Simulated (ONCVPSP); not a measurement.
# Pa (Z = 91): one change to an ONCV potential, before and after

```json
{
 "Element": "protactinium",
 "Generator": "ONCVPSP 4.0.1",
 "Type": "optimised norm-conserving Vanderbilt (ONCV)",
 "Functional": "LDA (Perdew-Zunger)",
 "Relativity": "scalar-relativistic",
 "Frozen core": "[Xe] 4f14 5d10",
 "Valence charge": "13",
 "Reference configuration": "5f2 6s2 6p6 6d1 7s2",
 "Partial waves": "6s+7s: rc 2.25 bohr, ncon 4, nbas 7, qcut 5.2 1/bohr, 3 projectors, debl 2.8 Ha; 6p: rc 2.75 bohr, ncon 3, nbas 8, qcut 5.5 1/bohr, 3 projectors, debl 2.8 Ha; 6d: rc 3.00 bohr, ncon 3, nbas 7, qcut 3.5 1/bohr, 2 projectors, debl 0.5 Ha; 5f: rc 2.00 bohr, ncon 5, nbas 9, qcut 9.9 1/bohr, 2 projectors, debl 3.3 Ha",
 "Local potential": "polynomial inside 1.85 bohr (lpopt 5, dvloc0 2 Ha)",
 "Core correction": "none"
}
```

Change: reference 5f1.5 6s2 6p6 6d1.5 7s2.

Cutoffs: the cutoffs (Ha) at which the residual kinetic energy of the hardest occupied pseudo-wave falls to 1 and 0.1 mHa per electron; they do not see the model core or the augmentation charge, which bear on the density cutoff. Errors are all-electron minus pseudo energies relative to the spin-unpolarised reference configuration.

Question: What does the change do?

Answer: The potential gets neither clearly harder nor softer (35 Ha and 39 Ha → 35 Ha and 40 Ha); the number of tests with a reliable result goes from 3 to 4; neither file shows a bound ghost.

| quantity | base | changed |
| --- | --- | --- |
| cutoff, loose | 35 Ha | 35 Ha |
| cutoff, tight | 39 Ha | 40 Ha |
| loose cutoff by channel | s 10 Ha, p 7.6 Ha, d 4.3 Ha, f 35 Ha | s 10 Ha, p 7.6 Ha, d 4.5 Ha, f 35 Ha |
| bound ghosts | none | none |
| GHOST(+) flags under 300 eV | s at 219.6 eV | s at 216.7 eV |
| tests with a reliable result | 3 of 4 | 4 of 4 |
| s: phases at 2.29 bohr within 0.05 rad from the reference energy up to (Ha; the scan ends near 5) | to the end of the scan | to the end of the scan |
| p: phases at 2.79 bohr within 0.05 rad from the reference energy up to (Ha; the scan ends near 5) | to the end of the scan | to the end of the scan |
| d: phases at 3.05 bohr within 0.05 rad from the reference energy up to (Ha; the scan ends near 5) | 1.5 | 1.5 |
| f: phases at 2.03 bohr within 0.05 rad from the reference energy up to (Ha; the scan ends near 5) | to the end of the scan | to the end of the scan |

Time and hardware: of two timed runs behind this, the shorter took 6.3 s of wall time and the longer 6.7 s, on one thread (processor not recorded).
